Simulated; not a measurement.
The numbers below are computed, except where a source is named.
Q: Md27+, configuration [Xe] 4f14 5d6. Code: a radial shooting solver on a logarithmic mesh with Libxc functionals. Model: scalar-relativistic Kohn-Sham, PBEsol, spin-polarised, spherical densities, finite nucleus; open shells are filled with parallel spins first (spin-orbit coupling, left out, can overturn this in heavy ions); Fermi nuclear charge, rms radius 5.89 fm (estimated from 0.836 A^(1/3) + 0.57 fm). Some entries of the table are withheld. Estimate them.

| orbital | occ. | eigenvalue (hartree) | r(max) (bohr) |
|---|---|---|---|
| 1s up | 1 | -5398.530 | 0.006778 |
| 1s down | 1 | -5398.529 | 0.006778 |
| 2s up | 1 | -1069.385 | 0.04155 |
| 2s down | 1 | -1069.334 | 0.04155 |
| 2p up | 3 | -861.1252 | 0.03660 |
| 2p down | 3 | -861.0794 | 0.03660 |
| 3s up | 1 | -297.6501 | 0.1185 |
| 3s down | 1 | -297.6247 | 0.1185 |
| 3p up | 3 | -241.0126 | 0.1237 |
| 3p down | 3 | -240.9856 | 0.1237 |
| 3d up | 5 | -198.8266 | 0.1016 |
| 3d down | 5 | -198.7861 | 0.1016 |
| 4s up | 1 | -98.78538 | 0.2621 |
| 4s down | 1 | -98.73794 | 0.2621 |
| 4p up | 3 | -80.24915 | 0.2846 |
| 4p down | 3 | -80.20428 | 0.2847 |
| 4d up | 5 | -64.11863 | 0.2865 |
| 4d down | 5 | -64.06550 | 0.2866 |
| 4f up | 7 | -48.01076 | 0.2435 |
| 4f down | 7 | -47.95635 | 0.2435 |
| 5s up | 1 | -41.62640 | 0.5244 |
| 5s down | 1 | -41.42080 | 0.5233 |
| 5p up | 3 | -35.19929 | 0.5808 |
| 5p down | 3 | -34.96390 | 0.5797 |
| 5d up | 5 | -29.05243 | 0.6285 |
| 5d down | 1 | -28.80900 | 0.6275 |
| 6s up | 0 | -22.63040 | (1) |
| 6s down | 0 | -22.47722 | (2) |
| 6p up | 0 | -19.88103 | 1.043 |
| 6p down | 0 | -19.75616 | 1.047 |

A: 
(1) 6s up r(max) (bohr): 0.9437
(2) 6s down r(max) (bohr): 0.9461

Run time: the run behind this took 0.27 s of wall time on one thread (processor not recorded).
